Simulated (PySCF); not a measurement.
# Vertical excitation energies

[W(CN)(CO)5]-, C6NO5W (charge -1 and singlet state).
SMILES: `N#[C][W-](<-[C-]#[O+])(<-[C-]#[O+])(<-[C-]#[O+])(<-[C-]#[O+])<-[C-]#[O+]`

Method used: PySCF, TDDFT PBE0/def2-SVPD, vertical, gas phase, core orbitals frozen in the response, def2 core potentials past Kr. Geometry: PBE0-D3(BJ)/def2-SVP; no solvent, vibrations or thermal averaging. Spin–orbit coupling is left out. The geometry's basis has no diffuse functions, a weakness for an anion.

Q: List the vertical singlet excitations with oscillator strengths and describe the spectrum.

A: 

```
state  E (eV)  ν̃ (cm⁻¹)       f  |μ| (D)  main configurations (H = HOMO, L = LUMO)
   S1    3.24      26130  0.0000     0.00                      H-1/H→L+1/L+2 (≥76%)
   S2    3.28      26490  0.0000     0.00                      H-1/H→L+1/L+2 (≥88%)
   S3    3.37      27160  0.0082     0.80          H-1/H→L (84%), H-2→L+1/L+2 (15%)
   S4    3.37      27160  0.0081     0.80          H-1/H→L (84%), H-2→L+1/L+2 (15%)
   S5    3.43      27690  0.0000     0.02                      H-1/H→L+1/L+2 (≥91%)
   S6    3.47      28000  0.0094     0.85                      H-1/H→L+1/L+2 (≥77%)
   S7    3.72      29990  0.0000     0.00                               H-2→L (96%)
   S8    3.85      31040  0.0001     0.10      H-1/H→L+3 (≥69%), H-2→L+1/L+2 (≥25%)
   S9    3.85      31050  0.0001     0.10      H-1/H→L+3 (≥69%), H-2→L+1/L+2 (≥25%)
```

Triplets, Tamm–Dancoff:

```json
{"state": "T1", "E (eV)": "2.94", "λ (nm)": "421.7", "main configurations (H = HOMO, L = LUMO)": "H-1/H→L (≥84%), H-1/H→L+3 (≥10%)"}
{"state": "T2", "E (eV)": "2.94", "λ (nm)": "421.3", "main configurations (H = HOMO, L = LUMO)": "H-1/H→L (≥84%), H-1/H→L+3 (≥10%)"}
{"state": "T3", "E (eV)": "3.07", "λ (nm)": "403.5", "main configurations (H = HOMO, L = LUMO)": "H-1/H→L+1/L+2 (≥86%)"}
```

The lowest singlet lies at 3.24 eV (383 nm, visible) and is dark (f under 0.0005); its leading configuration is HOMO-1/HOMO→LUMO+1/LUMO+2 (≥76%). The most intense listed level is S3/S4 at 3.37 eV (368 nm, f = 0.016 summed), 0.13 eV above S1. S3/S4 and S8/S9 lie within about 0.01 eV of each other in each set; the point group C4v has degenerate representations, and within a degenerate level the listed configurations can mix freely. Löwdin shares by element: HOMO (one of a set within 0.03 eV) tungsten 42%, carbon 10% or more, nitrogen 8%, oxygen 8% or more (atoms not listed hold the other 32%); LUMO carbon 48% or more (atoms not listed hold the other 52%); for S3 the Löwdin share of tungsten is 42% in HOMO and at most 12% in LUMO. The listed states span 0.61 eV, and the widest gap between neighbours is 0.25 eV (S6 to S7). Orbital energies (eV): HOMO-3 -5.02, HOMO-2 -3.28, HOMO-1 -2.72, HOMO -2.72, LUMO 1.87, LUMO+1 1.99, LUMO+2 1.99. Of the 9 states listed, none reaches f = 0.01 and 6 stay under 0.0005. S1 lies in the visible range (380 to 750 nm), at 383 nm, dark in the vertical dipole picture (f under 0.0005); light of that wavelength is violet, and its complementary colour is yellow-green; a Tamm–Dancoff triplet lies at 422 nm, without intensity as long as spin–orbit coupling is left out. No detachment energy is given for this anion; states above it aren't bound, and a finite basis only mimics them. Orbitals of the list HOMO-3 to LUMO+2 that lie within 0.01 eV of each other are written together with a slash and their weights summed (≥ marks a lower bound); for degenerate orbitals outside that list single weights are arbitrary. The window holds the lowest 10 singlets. The highest level found (4.24 eV, f 0.0000 so far) is left out, since the window may have cut off a degenerate partner.

Run time: the TDDFT PBE0/def2-SVPD run behind this (13 atoms in its input) took 4.2 min of wall time on one thread of AMD EPYC, with a peak memory of 1.5 GiB. The host was shared with other jobs, which can slow a run.
